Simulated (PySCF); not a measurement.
Ga2(mu-H)2(Cl)4 (Cl4Ga2H2), SMILES [Cl][GaH][Cl].[Cl][GaH][Cl] (of the two monomers; the molecule is their bridged dimer), neutral, multiplicity 1.

Geometry: r2SCAN-D4/def2-SVP. The isomer is the one that the SMILES or the coordinates give; other isomers of the formula were not compared.

Computed with M06-2X/def2-TZVP in PySCF.

Symmetry labels are those of the subgroup D2h that the program uses (full group D2h).

Computed valence orbital energies around the gap with their symmetry:
```csv
orbital,symmetry,energy (eV)
HOMO−7,B2g,-11.48
HOMO−6,B1u,-11.28
HOMO−5,B1g,-11.10
HOMO−4,Au,-11.05
HOMO−3,B2u,-11.02
HOMO−2,Ag,-11.01
HOMO−1,B3g,-10.85
HOMO,B3u,-10.60
LUMO,B1u,-1.55
LUMO+1,B2g,-0.54
LUMO+2,B2u,0.08
LUMO+3,Ag,0.45
```
